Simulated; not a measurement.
Results at the PBE0-D4/def2-TZVP geometry: HOMO–LUMO gap (ωB97M-V/def2-TZVPP) 13.22 eV; LUMO energy (B3LYP/def2-TZVPP) 0.78 eV; HOMO–LUMO gap (B3LYP/def2-TZVPP) 9.02 eV.

Each molecule was computed in one conformer, which needn't be the lowest.

**Question.** Which molecule gave them?
A. `CCC(N)CN`
B. `CCCCCCCCCCCC`
C. `CC(=O)C(C(C)=O)C(C)C`
D. `[Sn][Te]`

**Answer.** B. The others give `CC(=O)C(C(C)=O)C(C)C`: 10.52, -1.54, 5.44; `CCC(N)CN`: 11.13, 0.43, 6.77; `[Sn][Te]`: 7.51, -2.81, 3.66.

B3LYP here is the variant with VWN-RPA as its local correlation; programs differ in this.

Wall-clock times of runs on species here: PBE0-D4/def2-TZVP relaxation (4 runs), 4.4 to 37 s each. They ran on 2 to 11 threads of AMD EPYC 7R13 or Arm Neoverse V1, plus one NVIDIA H100 GPU for 3 of the runs. Shared hosts and GPUs; development build.
